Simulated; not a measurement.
The numbers below are computed, except where a source is named.
Q: Excited configurations of the americium ion Am40+: one electron is placed in a higher orbital outside [Kr] 4d10 4f8. The ground configuration is [Kr] 4d10 4f9. Code: a radial shooting solver on a logarithmic mesh with Libxc functionals. Model: Dirac Kohn-Sham, LDA (Slater exchange, Perdew-Wang correlation), spin-unpolarised, spherical densities, finite nucleus; open shells fill j = l - 1/2 first; Fermi nuclear charge, rms radius 5.9048 fm. Excitation = E - E(ground); binding = E(ion) - E, where the ion is the core of charge +41; n* = 41/sqrt(2 binding) in atomic units. These energies are relativistic, and a one-electron ion of charge +41 with no core already has n* below n in this formula (Dirac formula, point nucleus: 5s1/2 4.961, 5p1/2 4.961, 5d3/2 4.984, 5f5/2 4.992, 6s1/2 5.960, 6p1/2 5.960, 6d3/2 5.983, 6f5/2 5.991, 7s1/2 6.959, 7p1/2 6.959, 7d3/2 6.982, 7f5/2 6.990). The quantum defect is therefore taken as that value minus n*, so that it holds no relativistic shift of the bare ion.

| outer orbital | excitation (eV) | binding (eV) | n* | quantum defect | eigenvalue (eV) | <r> (bohr) |
|---|---|---|---|---|---|---|
| 5s1/2 | 285.31 | 1574.0 | 3.812 | 1.149 | -1553.3 | 0.5405 |
| 5p1/2 | 360.98 | 1498.3 | 3.907 | 1.054 | -1477.8 | 0.5458 |
| 5d3/2 | 592.32 | 1267.0 | 4.249 | 0.735 | -1248.7 | 0.5992 |
| 5f5/2 | 758.17 | 1101.1 | 4.558 | 0.434 | -1083.4 | 0.6155 |
| 6s1/2 | 878.99 | 980.29 | 4.830 | 1.130 | -968.82 | 0.8606 |
| 6p1/2 | 918.13 | 941.15 | 4.930 | 1.030 | -929.87 | 0.8741 |
| 6d3/2 | 1035.7 | 823.58 | 5.270 | 0.713 | -813.31 | 0.9532 |
| 7s1/2 | 1187.7 | 671.56 | 5.836 | 1.123 | -663.98 | 1.252 |
| 7p1/2 | 1210.5 | 648.79 | 5.937 | 1.022 | -641.34 | 1.273 |
| 7d3/2 | 1278.9 | 580.34 | 6.278 | 0.705 | -573.50 | 1.377 |
| 7f5/2 | 1329.3 | 529.95 | 6.569 | 0.420 | -523.37 | 1.436 |

Estimate the row for 6f5/2.

A: excitation (eV) 1121.3; binding (eV) 737.93; n* 5.567; quantum defect 0.423; eigenvalue (eV) -728.02; <r> (bohr) 0.9914. The Delta-SCF ionisation energy is 1859.3 eV (NIST Atomic Spectra Database: 1820 eV, theoretical). Self-interaction in the functional shifts the binding energies and quantum defects, so they are the method's values and not measured ones. Spin polarisation and multiplet splitting are left out, so open shells lie too high by an amount that depends on their filling.

Beside tabulated values, note that spin-unpolarised runs miss the spin-polarisation part of the exchange energy of open shells.

Time and hardware: 14 timed runs behind this took 0.15 to 0.17 s of wall time each (median 0.17 s), on one thread (processor not recorded).
